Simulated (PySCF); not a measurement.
HBe, charge +1, singlet, geometry from GFN2-xTB (such geometries of metal compounds can be far from the true shape) (a state made from the parent by changing its charge).

The PySCF input:
```python
from pyscf import gto, scf, dft

mol = gto.Mole()
mol.atom = '''
    Be   -0.00000000   -0.00000000   -0.27954677
    H     0.00000000    0.00000000    1.11818707
'''
mol.basis = 'def2-svp'
mol.charge = 1
mol.verbose = 4
mol.build()

mf = dft.RKS(mol)
mf.xc = 'wb97x'
mf.grids.atom_grid = (99, 590)
mf.grids.prune = None
mf.kernel()
```

What HOMO-LUMO gap does WB97X/def2-SVP run with PySCF give?

11.08 eV

Estimate the HOMO energy that WB97X/def2-SVP returns for this input.

-19.19 eV

Give the nuclear repulsion energy at the level WB97X/def2-SVP.

1.5144 Eh

Estimate the number of basis functions that WB97X/def2-SVP returns for this input.

14
